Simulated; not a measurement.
Db3+, 102 electrons, occupied as [Rn] 5f14 6d2. All-electron calculation, Dirac Kohn-Sham, PW91, spin-unpolarised, spherical densities, finite nucleus; open shells fill j = l - 1/2 first; Fermi nuclear charge, rms radius 5.96 fm (estimated from 0.836 A^(1/3) + 0.57 fm). Program: a radial shooting solver on a logarithmic mesh with Libxc functionals.

Spin-orbit splittings of the eigenvalues, e(l+1/2) - e(l-1/2), with zeta = 2 splitting/(2l+1) and mean radii in bohr:

shell	occ.	splitting (eV)	zeta (eV)	<r> j=l-1/2	<r> j=l+1/2
2p	6	7573	5049	0.03592	0.04809
3p	6	1804	1202	0.1111	0.1328
3d	10	332.0	132.8	0.1136	0.1197
4p	6	500.2	333.5	0.2531	0.2937
4d	10	85.92	34.37	0.2861	0.2974
4f	14	24.54	7.010	0.2781	0.2834
5p	6	135.3	90.17	0.5283	0.6119
5d	10	19.71	7.883	0.6597	0.6871
5f	14	3.344	0.9554	0.8857	0.9114
6p	6	22.92	15.28	1.216	1.469
6d	2	1.635	0.6540	2.015	2.124
7p	0	3.320	2.214	3.079	3.559

The run behind this took 0.19 s (wall time) on one thread (processor not recorded).
